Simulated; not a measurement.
A structure relaxed at PBE-D4/def2-SVP, charge 0, singlet:

```xyz
7

Cu   -0.6019    0.6071    0.0012
P     0.9455   -0.9440    0.0016
H     0.5979   -2.2836    0.3647
H     2.0880   -0.8011    0.8510
H     1.6404   -1.2444   -1.2124
C    -1.9165    1.9183   -0.0022
N    -2.7535    2.7477   -0.0039
```

**Question.** Give its formula, name or SMILES and point group.

**Answer.** Cu(PH3)(CN) (CH₃CuNP). Point group C3v (tolerance 0.1 Å).

**Question.** Summarise the bond lengths by kind (pairs closer than 1.2 times the sum of covalent radii, bridged metal pairs left out).

**Answer.** 1 × Cu–P 2.19 Å; 1 × C–N 1.18 Å; 1 × C–Cu 1.86 Å; 3 × H–P 1.43 Å. The metal has 2 neighbours: P 2.19 Å, C 1.86 Å.

Run time: the PBE-D4/def2-SVP relaxation behind this (7 atoms in its input) took 5.5 s of wall time on 4 threads of Arm Neoverse V1. The host was shared with other jobs. The program was a development build.
